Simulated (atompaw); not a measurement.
PBEsol PAW (atompaw) dataset for bromine, scalar-relativistic all-electron reference.

```json
{"Element": "Br (Z = 35)", "Generator": "atompaw 4.2.0.5", "Type": "PAW", "Functional": "PBEsol", "Relativity": "scalar-relativistic", "Frozen core": "[Ne]", "Valence charge": "25", "Reference configuration": "3s2 3p6 3d10 4s2 4p5", "Partial waves": "3s (bound): rc 0.75 bohr; 4s (bound): rc 1.05 bohr; 3p (bound): rc 0.70 bohr; 4p (bound): rc 0.85 bohr; 3d (bound): rc 1.05 bohr; 3d channel at -1.2 Ry: rc 0.70 bohr", "Local potential": "bessel scheme, radius 1.00 bohr", "Core correction": "smooth core density matched at 1.05 bohr", "Augmentation charge": "sinc compensation charge, radius 1.00 bohr; PAW radius 1.05 bohr; waves and projectors: custom polynom vanderbiltortho"}
```

All-electron outer shells of the reference configuration (PBEsol, scalar-relativistic, ld1.x):

```csv
shell,level (eV),outermost node (bohr),outermost maximum (bohr)
2s,-1731.82,0.06,0.16
2p,-1527.86,–,0.13
3s,-237.63,0.23,0.48
3p,-173.26,0.21,0.48
3d,-66.71,–,0.43
4s,-20.13,0.67,1.41
4p,-7.85,0.70,1.66
```

Results:

```json
{"Cutoffs needed": "230 Ry and 300 Ry (the cutoffs (Ry, on a coarse ladder) from which the occupation-weighted sum of valence levels, in a spherical-Bessel basis at the reference potential, stays within 10 and 1 mRy of its value at 400 Ry)", "Ghost test": "no extra level below or beside the all-electron valence levels (s, p, d, f tested) (spherical-Bessel basis up to 400 Ry, 20 bohr box)", "Lowest eigenvalue of the overlap operator": "0.34 (d channel)", "Overlap eigenvalues printed by atompaw (projector basis)": "0.57, 0.626, 0.717, 21.9, 41.1, 6.11e+06", "Share of each valence orbital outside the PAW sphere": "3s 2 %, 4s 88 %, 3p 3 %, 4p 94 %, 3d 7 %"}
```

Generation and tests took about 5.2 s on one core of a shared server CPU.
